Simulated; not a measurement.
`B[SiH](F)OC` + `[OH][GeH3]` → `CO[SiH](F)[O][GeH3]` + BH₃ at 700 K and 1 bar (cleavage of the Si–B bond).

Computed with an electronic-structure code on PBE0-D4/def2-TZVP structures; ΔE is electronic, products minus reactants. CCSD(T)/CBS is the MP2 limit (def2-TZVPP, def2-QZVPP) plus CCSD(T) − MP2 in def2-TZVPP, frozen cores. This one scheme is used for every species. For Ge outer-core shells are correlated without core-valence functions, which leaves a few kJ/mol of doubt a bond. Scalar relativity is left out up to krypton. One conformer a species, not always the lowest.

```csv
species,CCSD(T)/CBS energy (Eh),H − E (kJ/mol),S (J/(mol·K))
`B[SiH](F)OC`,-530.56175,277.9,487.4
`[OH][GeH3]`,-2153.69723,141.7,338.7
`CO[SiH](F)[O][GeH3]`,-2657.77092,319.3,577.5
BH₃,-26.55200,96.5,225.0
```

H − E and S are ideal-gas, rigid-rotor, harmonic terms from PBE0-D4/def2-TZVP, for one conformer and one mirror image of each species. 1 Eh = 2625.50 kJ/mol, R = 8.31446 J/(mol·K).

Q: By hand: ΔE, ΔH, ΔS and ΔG.

A: ΔE = (-2657.77092) + (-26.55200) − (-530.56175) − (-2153.69723) = -0.06394 Eh = -167.9 kJ/mol. Δ(H − E) = 319.3 + 96.5 − 277.9 − 141.7 = -3.8, so ΔH = -171.7 kJ/mol. ΔS = 577.5 + 225.0 − 487.4 − 338.7 = -23.6 J/(mol·K). ΔG = -171.7 − 700 × (-23.6)/1000 = -155.2 kJ/mol.

Q: By hand: the equilibrium constant, and the temperature at which ΔG would vanish if ΔH and ΔS stayed fixed.

A: log₁₀ K = −ΔG/(RT ln 10) = 11.6. ΔG = 0 at ΔH/ΔS = 7275 K, far beyond where these terms or the molecules hold.

ΔH outweighs TΔS. A doubt of 5 kJ/mol in ΔE shifts log₁₀ K by 0.4 here. Other conformers and mirror images would add mixing entropy, several J/(mol·K) or more a flexible species. Modes under 60 cm⁻¹, often nearly free rotors, make the harmonic entropy too high. These are equilibria of isolated gas molecules and say nothing of rates. Largest T1 diagnostic: 0.012 (customary marks: 0.02 for closed shells, 0.045 for open ones).

Wall-clock times of runs on species here (4 to 13 atoms): PBE0-D4/def2-TZVPP single point (4 runs), 0.4 to 4.3 s each on 2 to 4 threads, plus one NVIDIA H100 GPU for one of the runs; PBE0-D4/def2-TZVP vibrational analysis (4 runs), 3.5 s to 2 min each on 2 to 4 threads, plus one NVIDIA H100 GPU for one of the runs. The processor was Intel Xeon 6975P-C (where recorded). Some hosts and some GPUs were shared, and the program was a development build.
